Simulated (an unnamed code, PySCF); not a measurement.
H₂AsBF₂, singlet, at a GFN2-xTB geometry, with bond 3-2 at 2.4 times its length. Base run: CASSCF(2,4)/6-31G in PySCF.

The PySCF input:
```python
from pyscf import gto, scf, mcscf
import numpy

mol = gto.Mole()
mol.atom = '''
    B     0.75828798    0.61623867   -0.17863604
    As   -0.76812191   -0.63270893    0.22835157
    H     0.02431856   -2.78792458   -2.54013663
    H    -1.72594977    0.14087207   -0.62617879
    F     0.65161493    1.93058587   -0.12818358
    F     1.98399298    0.20141908   -0.43748951
'''
mol.basis = '6-31g'
mol.verbose = 4
mol.build()

mf = scf.RHF(mol)
mf.kernel()
mc = mcscf.CASSCF(mf, 4, 2)
mc.fix_spin_(ss=0.0)
mc.kernel()
occ = numpy.linalg.eigvalsh(mc.fcisolver.make_rdm1(mc.ci, mc.ncas, mc.nelecas))[::-1]
ss = mc.fcisolver.spin_square(mc.ci, mc.ncas, mc.nelecas)[0]
print('natural occupations', occ.round(4), ' <S^2>', round(ss, 4))
```

Programs used: unnamed code, PySCF; a row that names a program was run with it.

Each row names what was changed in the base input (with any setting that the change needs).

```csv
change,ΔE vs base (kcal/mol),natural occupations,<S^2> of the state
base,0.000,1.24 0.76 0.00 0.00,0.00
orbitals = fixed (CASCI); correction = SC-NEVPT2,…,…,0.00
"active space = 6 electrons, 4 orbitals",-0.010,2.00 2.00 1.24 0.76,0.00
correction = SC-NEVPT2,…,1.24 0.76 0.00 0.00,0.00
code = unnamed,-1.73,-,-
"active space = 4 electrons, 6 orbitals",-11.05,1.97 1.23 0.77 0.02 0.01 0.00,0.00
solver = newton,0.003,1.24 0.76 0.00 0.00,0.00
"code = unnamed; correction = SC-NEVPT2, all electrons",…,-,-
conv_tol = 1e-5,0.035,1.23 0.77 0.00 0.00,0.00
fix_spin_ = off,0.000,1.24 0.76 0.00 0.00,0.00
start = MP2 natural orbitals,0.000,1.24 0.76 0.00 0.00,0.00
```

**Question.** Fill in the missing entries.

**Answer.** 
- orbitals = fixed (CASCI); correction = SC-NEVPT2, ΔE vs base (kcal/mol): -321.2
- orbitals = fixed (CASCI); correction = SC-NEVPT2, natural occupations: 1.29 0.71 0.00 0.00
- correction = SC-NEVPT2, ΔE vs base (kcal/mol): -324.0
- code = unnamed; correction = SC-NEVPT2, all electrons, ΔE vs base (kcal/mol): -344.0

Active orbitals are taken around the Fermi level unless the row says otherwise; CASSCF can end in different local minima, and two programs can end on different orbitals. PySCF's SC-NEVPT2 also correlates all electrons, so the gap between the two programs' SC-NEVPT2 values is not a frozen-core effect.

The unnamed code warned in this series: the state or the total is in doubt.
